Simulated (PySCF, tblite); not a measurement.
Isomers of C6H10OP2, one GFN2-xTB conformer each. Single-point energies are computed at PBE0/pcSseg-1 (PySCF, gas phase, no added dispersion term), electronic only.

Problem. Rank them by PBE0/pcSseg-1 energy, lowest first (kJ/mol).
A. `[O:1]=[P:2]1([CH2:3][PH2:4])[CH:5]=[CH:6][CH2:7][CH:8]=[CH:9]1` with O1–P2–C3–P4 -61°, P2–C3–P4–H 41° and -52°, O1–P2–C5–C6 149°, C5–C6–C7–C8 -32°, C6–C7–C8–C9 32°, O1–P2–C9–C8 -149°
B. `[CH3:1][CH2:2][P:3]([PH2:4])[c:5]1[cH:6][cH:7][o:8][cH:9]1` with C1–C2–P3–P4 173°, C2–P3–P4–H 89° and -179°, C2–P3–C5–C6 60°

Solution. A (0.0), B (1.1).

As drawn, the lower has a P=O bond and a C=C bond outside aromatic rings, which the higher lacks; the higher has an aromatic ring, which the lower lacks. Neighbours about 10 kJ/mol apart or less (O=P1(CP)C=CCC=C1 and CCP(P)c1ccoc1) can change places with a better method, another conformer or zero-point energy. GFN2-xTB itself gives, in the same order: 0.0, 7.3. Both levels put the same isomer lowest.

Problem. Which frontier levels, dipoles and rotational constants go with these structures?

Solution. 
```csv
SMILES,"HOMO (eV, PBE0/pcSseg-1)",LUMO (eV),dipole (D),"A, B, C (MHz)"
O=P1(CP)C=CCC=C1,-7.15,-1.01,5.08,"1929, 857.1, 765.9"
CCP(P)c1ccoc1,-6.47,-0.06,0.71,"1577, 892.0, 685.2"
```

Problem. What happens when harmonic zero-point energies from GFN2-xTB frequencies are added?

Solution. 
```csv
SMILES,ZPE (kJ/mol),electronic (kJ/mol),with ZPE (kJ/mol)
O=P1(CP)C=CCC=C1,369.9,0.0,0.0
CCP(P)c1ccoc1,373.7,1.1,4.9
```

The zero-point energies span 3.8 kJ/mol. The order is unchanged.

Wall time of the runs with 19 atoms in the input, where recorded: PBE0/pcSseg-1 NMR shielding in PySCF (2 runs), 55 s to 1.9 min each. They ran on one thread of Arm Neoverse V1 (where recorded). The times give a sense of scale. Some hosts were shared, so the times are rough.
